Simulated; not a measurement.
All-electron atom: Lu II in [Xe] 4f14 6s2. All-electron calculation, Dirac Kohn-Sham, BP86, spin-unpolarised, spherical densities, point nucleus. Program: a radial shooting solver on a logarithmic mesh with Libxc functionals.

X-ray form factor f0, the Fourier transform of the density (f0(0) = 70):

sin(theta)/lambda (1/angstrom)  f0 (electrons)
0.05                                    69.011
0.1                                     66.508
0.15                                    63.325
0.2                                     59.962
0.25                                    56.569
0.3                                     53.205
0.4                                     46.855
0.5                                     41.333
0.6                                     36.670
0.8                                     29.332
1                                       23.997
1.25                                    19.544
1.5                                     16.778
2                                       13.269

Cost: the run behind this took 0.23 s (wall time) on one thread (processor not recorded).
